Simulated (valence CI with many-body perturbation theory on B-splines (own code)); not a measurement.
**Bk LXXXII: electric-dipole lines**

Level of theory: valence CI with perturbative core correlation (CI+MBPT): six valence electrons over a frozen Dirac-Fock core [Ne], radial functions for each j: 9 s, 9 p, 8 d, 6 f, 3 g, 1 h, with the one-electron correlation potential Σ1 (screened to all orders), the two-electron term Σ2, the three-electron term Σ3, Breit, model QED; selected single and double excitations, second order for the rest, scaled by the run's own slope (own B-spline code, finite nucleus).

The last digits are not significant, and no measured levels were compared; by estimate large intervals hold to a few tenths of a per cent, small ones and those within an open d or f shell to about a per cent. Among the levels kept, up to 1400 cm⁻¹ of a level comes from second order outside the variational space, and about a tenth of that is noise between levels of different J, which matters for small intervals.

Lines 101 to 150 of 177 in falling wavelength, among levels below 2023.0 eV, chosen from the strongest by gf and those to the six lowest levels. Wavelengths and rates use the calculated energies. Electric multipoles are in the length gauge with retardation, E1 and E2 with the static RPA response of the core. Weak lines are less certain than strong ones. Lines between different terms over intervals too small for the method are left out, as are lines whose strength nearly cancels. The highest levels of a list are the least certain.

Levels are named by their leading jj configuration (3d3/2^4 stands for four electrons in 3d with j = 3/2), which in mixed levels can hold well under half, so a name can repeat and another be missing. Letters in brackets count levels of one name in rising energy.

```csv
λ vac (Å),Upper,Lower,A (s⁻¹),S (a.u.)
18.99,(3s^2 3p1/2^2 3d3/2 3d5/2) J=1,(3s^2 3p1/2^2 3p3/2 3d3/2) J=0,6.79e+11,6.89e-03
18.98,(3s^2 3p1/2^2 3d3/2 3d5/2) J=1,(3s^2 3p1/2^2 3p3/2 3d3/2) J=1,6.27e+11,6.35e-03
18.89,(3s^2 3p1/2^2 3p3/2 3d5/2) J=3,(3s^2 3p1/2^2 3p3/2^2) J=2,2.24e+12,5.21e-02
18.85,(3s^2 3p1/2^2 3d3/2 3d5/2) J=2,(3s^2 3p1/2^2 3p3/2 3d3/2) J=2,4.92e+11,8.12e-03
18.81,(3s^2 3p1/2^2 3d5/2^2) J=0,(3s^2 3p1/2^2 3p3/2 3d5/2) J=1,3.00e+12,9.84e-03
18.79,(3s^2 3p1/2 3p3/2^2 3d5/2) J=3 [c],(3s^2 3p1/2 3p3/2^3) J=2,2.69e+12,6.16e-02
18.76,(3s^2 3p1/2 3p3/2^2 3d5/2) J=2 [b],(3s^2 3p1/2 3p3/2^3) J=1,1.78e+12,2.89e-02
18.75,(3s^2 3p1/2 3p3/2^2 3d5/2) J=2 [c],(3s^2 3p1/2 3p3/2^3) J=2,1.86e+12,3.03e-02
18.72,(3s^2 3p1/2^2 3d5/2^2) J=4,(3s^2 3p1/2^2 3p3/2 3d5/2) J=4,6.72e+11,1.96e-02
18.70,(3s^2 3p1/2 3p3/2^2 3d5/2) J=1 [b],(3s^2 3p1/2 3p3/2^3) J=1,1.67e+12,1.62e-02
18.68,(3s^2 3p1/2^2 3d5/2^2) J=2,(3s^2 3p1/2^2 3p3/2 3d5/2) J=2,1.72e+12,2.77e-02
18.61,(3s^2 3p1/2^2 3d3/2 3d5/2) J=1,(3s^2 3p1/2^2 3p3/2 3d3/2) J=2,8.56e+10,8.17e-04
18.41,(3s^2 3p1/2 3p3/2^2 3d5/2) J=2 [c],(3s^2 3p1/2 3p3/2^3) J=1,1.21e+12,1.87e-02
18.41,(3s^2 3p1/2^2 3p3/2 3d5/2) J=1,(3s^2 3p1/2^2 3p3/2^2) J=2,1.66e+11,1.54e-03
13.27,(3s^2 3p1/2^2 3d5/2^2) J=4,(3s^2 3p1/2^2 3p3/2 3d3/2) J=3,4.02e+09,4.17e-05
13.08,(3s^2 3p1/2^2 3d5/2^2) J=2,(3s^2 3p1/2^2 3p3/2 3d3/2) J=1,4.60e+09,2.54e-05
13.07,(3s^2 3p1/2^2 3d5/2^2) J=2,(3s^2 3p1/2^2 3p3/2 3d3/2) J=3,1.29e+09,7.11e-06
12.90,(3s^2 3p1/2^2 3d5/2^2) J=2,(3s^2 3p1/2^2 3p3/2 3d3/2) J=2,1.88e+09,9.98e-06
12.59,(3s^2 3p1/2^2 3d5/2^2) J=0,(3s^2 3p1/2^2 3p3/2 3d3/2) J=1,2.71e+08,2.67e-07
12.45,(3s^2 3p1/2 3p3/2^3) J=1,(3s^2 3p1/2^2 3p3/2 3d3/2) J=0,1.35e+09,3.85e-06
12.45,(3s^2 3p1/2 3p3/2^3) J=1,(3s^2 3p1/2^2 3p3/2 3d3/2) J=1,2.32e+09,6.64e-06
12.30,(3s^2 3p1/2 3p3/2^3) J=2,(3s^2 3p1/2^2 3p3/2 3d3/2) J=1,8.98e+09,4.12e-05
12.29,(3s^2 3p1/2 3p3/2^3) J=2,(3s^2 3p1/2^2 3p3/2 3d3/2) J=3,4.44e+07,2.03e-07
12.29,(3s^2 3p1/2 3p3/2^3) J=1,(3s^2 3p1/2^2 3p3/2 3d3/2) J=2,4.32e+05,1.19e-09
12.14,(3s^2 3p1/2 3p3/2^3) J=2,(3s^2 3p1/2^2 3p3/2 3d3/2) J=2,7.28e+09,3.22e-05
9.475,(3s 3p1/2^2 3p3/2^2 3d3/2) J=4,(3s^2 3p1/2^2 3p3/2 3d5/2) J=3,1.17e+11,4.41e-04
9.346,(3s 3p1/2^2 3p3/2^2 3d3/2) J=3 [a],(3s^2 3p1/2^2 3p3/2 3d5/2) J=2,4.77e+10,1.35e-04
9.268,(3s 3p1/2^2 3p3/2^2 3d3/2) J=2 [b],(3s^2 3p1/2^2 3p3/2 3d5/2) J=1,6.68e+10,1.31e-04
9.209,(3s 3p1/2^2 3p3/2^2 3d3/2) J=3 [b],(3s^2 3p1/2^2 3p3/2 3d5/2) J=3,3.02e+10,8.16e-05
7.761,(3s 3p1/2^2 3p3/2^2 3d3/2) J=2 [a],(3s^2 3p1/2^2 3p3/2 3d3/2) J=1,2.18e+12,2.52e-03
7.760,(3s 3p1/2^2 3p3/2^2 3d3/2) J=2 [a],(3s^2 3p1/2^2 3p3/2 3d3/2) J=3,1.46e+10,1.69e-05
7.738,(3s 3p1/2^2 3p3/2^2 3d3/2) J=1 [a],(3s^2 3p1/2^2 3p3/2 3d3/2) J=0,2.60e+12,1.79e-03
7.736,(3s 3p1/2^2 3p3/2^2 3d3/2) J=1 [a],(3s^2 3p1/2^2 3p3/2 3d3/2) J=1,1.85e+12,1.27e-03
7.699,(3s 3p1/2^2 3p3/2^2 3d3/2) J=2 [a],(3s^2 3p1/2^2 3p3/2 3d3/2) J=2,1.10e+12,1.24e-03
7.694,(3s 3p1/2^2 3p3/2^2 3d3/2) J=3 [a],(3s^2 3p1/2^2 3p3/2 3d3/2) J=3,3.03e+11,4.77e-04
7.673,(3s 3p1/2^2 3p3/2^2 3d3/2) J=1 [a],(3s^2 3p1/2^2 3p3/2 3d3/2) J=2,7.72e+10,5.16e-05
7.665,(3s 3p1/2^2 3p3/2^2 3d3/2) J=4,(3s^2 3p1/2^2 3p3/2 3d3/2) J=3,5.32e+12,1.06e-02
7.645,(3s^2 3p1/2 3p3/2^2 3d3/2) J=1 [a],(3s^2 3p1/2^2 3p3/2^2) J=0,1.43e+12,9.47e-04
7.634,(3s 3p1/2^2 3p3/2^2 3d3/2) J=3 [a],(3s^2 3p1/2^2 3p3/2 3d3/2) J=2,4.63e+12,7.12e-03
7.599,(3s 3p1/2^2 3p3/2^3) J=2,(3s^2 3p1/2^2 3p3/2^2) J=2,8.50e+12,9.20e-03
7.577,(3s 3p1/2^2 3p3/2^2 3d3/2) J=1 [b],(3s^2 3p1/2^2 3p3/2 3d3/2) J=0,1.17e+11,7.54e-05
7.575,(3s 3p1/2^2 3p3/2^2 3d3/2) J=1 [b],(3s^2 3p1/2^2 3p3/2 3d3/2) J=1,2.91e+11,1.87e-04
7.545,(3s^2 3p1/2 3p3/2 3d3/2^2) J=2,(3s^2 3p1/2^2 3p3/2 3d3/2) J=1,1.07e+12,1.13e-03
7.543,(3s^2 3p1/2 3p3/2 3d3/2^2) J=2,(3s^2 3p1/2^2 3p3/2 3d3/2) J=3,1.59e+11,1.68e-04
7.537,(3s^2 3p1/2 3p3/2^2 3d3/2) J=1 [b],(3s^2 3p1/2^2 3p3/2^2) J=0,2.43e+12,1.54e-03
7.515,(3s 3p1/2^2 3p3/2^2 3d3/2) J=1 [b],(3s^2 3p1/2^2 3p3/2 3d3/2) J=2,7.73e+12,4.86e-03
7.514,(3s^2 3p1/2 3p3/2^2 3d3/2) J=1 [a],(3s^2 3p1/2^2 3p3/2^2) J=2,2.80e+12,1.76e-03
7.503,(3s 3p1/2^2 3p3/2^2 3d3/2) J=0,(3s^2 3p1/2^2 3p3/2 3d3/2) J=1,8.87e+12,1.85e-03
7.502,(3s 3p1/2^2 3p3/2^2 3d3/2) J=1 [c],(3s^2 3p1/2^2 3p3/2 3d3/2) J=0,1.27e+12,7.93e-04
7.500,(3s 3p1/2^2 3p3/2^2 3d3/2) J=1 [c],(3s^2 3p1/2^2 3p3/2 3d3/2) J=1,7.68e+11,4.80e-04
```

The calculation behind this took 7.6 min on one thread of Intel Xeon at 2.3 GHz. The host was shared with other jobs.
